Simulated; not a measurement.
Reactions of `FB1O[SiH2]1`.

Gas-phase electronic energies from the program, PBE0-D4/def2-TZVP geometries. CCSD(T)/CBS adds triple-zeta CCSD(T) − MP2 to the extrapolated MP2 energy (def2 sets, frozen cores). Elements past krypton have def2 core potentials. For Ge, Mg, Y outer-core shells are correlated without core-valence functions, which leaves a few kJ/mol of doubt a bond. Scalar relativity is left out up to krypton. Each species was taken in one conformer, which may not be the lowest.

Order these by ΔE at CCSD(T)/CBS, lowest first. (An estimate is asked.)
A. `FB1O[SiH2]1` + `N[SiH](Cl)[GeH3]` → `[GeH3][B]1O[SiH2]1` + `N[SiH](F)Cl`
B. `FB1O[SiH2]1` + `C[CH](C)[Mg][NH2]` → `NB1O[SiH2]1` + `C[CH](C)[Mg][F]`
C. `FB1O[SiH2]1` + `[OH][Y]([F])[Cl]` → `ClB1O[SiH2]1` + `[OH][Y]([F])[F]`
D. `FB1O[SiH2]1` + `C=C1CC1` → `B1O[SiH2]1` + `C=C1CC1F`

B (-1.09 eV), A (-0.17 eV), C (+0.54 eV), D (+2.29 eV).

Largest T1 diagnostic: 0.017, for `B1O[SiH2]1`.

Wall times of runs on species here: PBE0-D4/def2-TZVP vibrational analysis (11 runs), 32 s to 4.7 min each. They ran on 2 to 4 threads of various AMD EPYC, Arm Neoverse and Intel Xeon processors (where recorded). Some shared hosts; development build.
